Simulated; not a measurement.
Results at the PBE0-D4/def2-TZVP geometry: HOMO–LUMO gap (PBE0/def2-TZVPP) 7.09 eV; LUMO energy (ωB97M-V/def2-TZVPP) 1.95 eV; LUMO energy (B3LYP/def2-TZVPP) -0.01 eV.

Each molecule was computed in one conformer, which needn't be the lowest.

(1) Which molecule gave them?
A. `CB(O)SCO`
B. `[GaH2][NH][SiH2][SiH2][GeH3]`
C. `NC(N)S`
D. `[CH3][Al]1[CH2][SnH2]1`

Results:

(1) C. The others give `[CH3][Al]1[CH2][SnH2]1`: 4.21, 0.05, -1.76; `[GaH2][NH][SiH2][SiH2][GeH3]`: 6.36, 0.85, -1.10; `CB(O)SCO`: 7.72, 1.91, 0.06.

B3LYP here is the variant with VWN-RPA as its local correlation; programs differ in this.

Wall times of runs on species here: PBE0-D4/def2-TZVP vibrational analysis (3 runs), 80 s to 2.5 min each. They ran on 2 to 4 threads of various AMD EPYC, Arm Neoverse and Intel Xeon processors, plus one NVIDIA H100 GPU for one of the runs. Shared hosts and GPUs; development build.
